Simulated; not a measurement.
Compare A (`C[SiH]1CO[SiH2]1`) with its isomer B (`C=CO[SiH2][SiH3]`).

Isolated molecules relaxed with PBE0-D4/def2-TZVP; ΔE leaves out vibrations. CCSD(T)/CBS is the MP2 limit (def2-TZVPP, def2-QZVPP) plus CCSD(T) − MP2 in def2-TZVPP, frozen cores. Functionals use def2-TZVPP. B3LYP here is the variant with VWN-RPA as its local correlation; programs differ in this. Each species was taken in one conformer, which may not be the lowest.

Question: Which is lower in electronic energy at CCSD(T)/CBS, and by how much? (Estimate.)

Answer: Computed: A, by 47.4 kJ/mol.

Question: Give E(B) − E(A) in kJ/mol with MP2/def2-TZVPP, r2SCAN-D4, PBE-D4, B3LYP-D4, CCSD/def2-TZVPP, ωB97M-V, PBE0-D4. (Estimate.)

Answer: the program gave: MP2/def2-TZVPP 55.6, r2SCAN-D4 49.8, PBE-D4 52.9, B3LYP-D4 34.4, CCSD/def2-TZVPP 42.0, ωB97M-V 52.9, PBE0-D4 58.3. None reverses the order clearly.

Largest T1 diagnostic: 0.013.

From PBE to PBE0 (25 % exact exchange), in def2-TZVPP and without D4, E(B) − E(A) moves by +5.9 kJ/mol. In def2-TZVPP, CCSD(T) changes the Hartree–Fock value by +30.4 kJ/mol (the triples alone add +1.8 kJ/mol) and MP2 changes it by +42.2 kJ/mol.

Wall-clock times of runs on species here (13 atoms): PBE-D4/def2-TZVPP single point (2 runs), 2.8 to 3.3 s each; CCSD(T)/def2-TZVPP single point (2 runs), 4 min each. They ran on 4 threads of Arm Neoverse V1 or Arm Neoverse V2. The hosts were shared with other jobs. The program was a development build.
